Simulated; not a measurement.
The numbers below are computed, except where a source is named.
Species: Zn4+. Configuration: [Ne] 3s2 3p5.5 3d8.5 (fractional occupations, a model configuration).

Code: a radial shooting solver on a logarithmic mesh with Libxc functionals. Model: scalar-relativistic Kohn-Sham, LDA (Slater exchange, Perdew-Zunger correlation), spin-unpolarised, spherical densities, point nucleus.

Energy parts (eV):
| part | energy |
|---|---|
| total | -48629.254 |
| kinetic | 49389.256 |
| electron-nucleus | -115543.831 |
| Hartree | 19339.635 |
| exchange-correlation | -1814.315 |

Orbitals (lengths in bohr, moments of r in powers of bohr):
| orbital | occ. | eigenvalue (eV) | <r^2> | <r> |
|---|---|---|---|---|
| 1s | 2 | -9577.616 | 0.003414 | 0.05038 |
| 2s | 2 | -1225.179 | 0.06056 | 0.2266 |
| 2p | 6 | -1072.628 | 0.04827 | 0.1984 |
| 3s | 2 | -194.6545 | 0.5221 | 0.6731 |
| 3p | 5.5 | -148.8603 | 0.5711 | 0.6973 |
| 3d | 8.5 | -74.0330 | 0.7451 | 0.7718 |
| 4s | 0 | -49.6692 | 3.799 | 1.836 |
| 4p | 0 | -39.2214 | 4.831 | 2.066 |

The highest occupied level is 3d at -74.033 eV. Summed over all electrons, <r^2> = 10.94 bohr^2, which gives a Langevin (diamagnetic) susceptibility term of -8.66 x 10^-6 cm^3/mol.

Time and hardware: the run behind this took 0.09 s on one thread (processor not recorded).
